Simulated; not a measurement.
Reactions of C2H6BF2N (`CN(C)B(F)F`).

Isolated molecules relaxed with PBE0-D4/def2-TZVP; ΔE leaves out vibrations. CBS: MP2 limit from def2 TZ/QZ plus the TZ coupled-cluster correction, frozen cores. This one scheme is used for every species. For Ge, Se outer-core shells are correlated without core-valence functions, which leaves a few kJ/mol of doubt a bond. Scalar relativity is left out up to krypton. One conformer a species, not always the lowest.

Question: Order these by ΔE at CCSD(T)/CBS, lowest first. (Estimate.)
A. `CN(C)B(F)F` + `OC(O)[SiH3]` → `C[SiH2]C(O)O` + `CNB(F)F`
B. `CN(C)B(F)F` + H₂Se → `FB(F)[SeH]` + `CNC`
C. `CN(C)B(F)F` + `BF` → `FBB(F)F` + `CNC`
D. `CN(C)B(F)F` + `Cc1ccccn1` → `Cc1ccnc(C)c1` + `CNB(F)F`
E. `CN(C)B(F)F` + `[SH][Ge][Cl]` → `C[S][Ge][Cl]` + `CNB(F)F`

Answer: A (-16.3 kcal/mol), D (-8.7 kcal/mol), E (-3.9 kcal/mol), B (+17.0 kcal/mol), C (+37.6 kcal/mol).

Largest T1 diagnostic: 0.014, for `FBB(F)F`.

Wall-clock times of runs on species here: PBE0-D4/def2-TZVP vibrational analysis (11 runs), 2.1 s to 3.2 min each. They ran on 2 to 4 threads of various AMD EPYC and Arm Neoverse processors (where recorded), plus one NVIDIA H100 GPU for one of the runs. Some shared hosts and GPUs; development build.
